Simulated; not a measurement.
Results of a calculation; reference values are marked as such.
Species: Rn2+. Configuration: [Hg] 6p4. Code: a radial shooting solver on a logarithmic mesh with Libxc functionals. Model: Dirac Kohn-Sham, AM05, spin-unpolarised, spherical densities, finite nucleus; open shells fill j = l - 1/2 first; Fermi nuclear charge, rms radius 5.6915 fm.

Radial electron density D(r) = 4 pi r^2 rho(r):

r (bohr),D(r) (e/bohr)
0.002616,54.71
0.003545,74.89
0.004767,96.36
0.00646,116.2
0.008686,127.6
0.01177,127.1
0.01583,118.0
0.02145,114.3
0.02884,130.4
0.03908,157.4
0.05255,160.1
0.07121,135.8
0.09574,136.6
0.1298,156.0
0.1745,122.6
0.2364,91.76
0.3179,107.8
0.4308,80.07
0.5792,40.32
0.785,29.96
1.055,19.59
1.43,9.431
1.923,5.040
2.606,2.115
3.504,0.4783
4.749,0.04265
6.385,0.001316

D(r) has 4 maxima, at r = 0.00995, 0.0462, 0.129, 0.326 bohr, and minima at 0.0200, 0.0822, 0.233 bohr, inside which lie 2.05, 11.00, 30.17 electrons.

The calculation behind this took 0.19 s of wall time on one thread (processor not recorded).
